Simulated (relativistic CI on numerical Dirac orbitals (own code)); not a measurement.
## Hyperfine structure of Ac15+, mass number 227

Method of calculation: Dirac-Coulomb-Breit CI, orbitals from a KLI potential per configuration, a model potential for QED, unscaled Slater integrals (own radial code, finite nucleus).

Configuration list (outside the closed core [Kr] 4d10 4f14): 5s²5p⁶5d⁶, 5s²5p⁶5d⁵5f, 5s²5p⁵5d⁷, 5s²5p⁶5d⁵6s, 5s²5p⁴5d⁸, 5s²5p⁶5d⁵6p, 5s²5p⁶5d⁵5g, 5s²5p⁶5d⁴6s², 5s5p⁶5d⁷, 5s²5p⁶5d⁴5f6s, 5s²5p⁶5d⁵6d, 5p⁶5d⁸, 5s²5p⁶5d⁵7s, 5s5p⁶5d⁵6s², 5s5p⁶5d⁶6s, 5p⁶5d⁷6s. Levels of other configurations are missing.

Nuclear spin I = 3/2, μ = 1.1 μN, Q = 1.74 b (tables of Stone and Pyykkö). The electronic factors are computed for point nuclear moments, without core polarisation or the Bohr-Weisskopf and QED corrections.

```csv
Level,E (cm⁻¹),A (MHz),B (MHz)
5s²5p⁶5d⁶ ⁵D3,44859.6,796.9,689
5s²5p⁶5d⁶ ⁵D1,51308.9,1618,-3600
5s²5p⁶5d⁶ ³G5,66567.1,2956,5540
5s²5p⁶5d⁶ ³H6,68518.5,3319,-10600
5s²5p⁶5d⁶ ³F2,73317.7,4310,-7440
```

Levels with J = 0, under 50 % of one LS term, or S terms without an open s electron are left out. Small factors come from cancelling terms and can be off by tens of per cent or more.

At this charge energies of transitions that change n are usually good to better than 1 %, and those within a shell (Δn = 0) to a few per cent. Terms inside the open d or f shell come out 10 to 20 % too wide with unscaled integrals. Levels and lines within the n = 5 or 6 shells can be off by up to 10 % or somewhat more, and those that change n by about 2 %, since core polarisation is missing.

Give the hyperfine levels of 5s²5p⁶5d⁶ ⁵D1 relative to its centre of gravity.

With K = F(F + 1) − I(I + 1) − J(J + 1), E = AK/2 + B[¾K(K + 1) − I(I + 1)J(J + 1)]/[2I(2I − 1)J(2J − 1)]: F = 1/2: -8544, F = 3/2: 1981, F = 5/2: 1527 MHz.

LS names give the leading component of a level, which can be under half, so a name can repeat, a term be missing and a line seem to break the LS rules.

The calculation behind this took 4.1 s of wall time on one thread (processor not recorded).
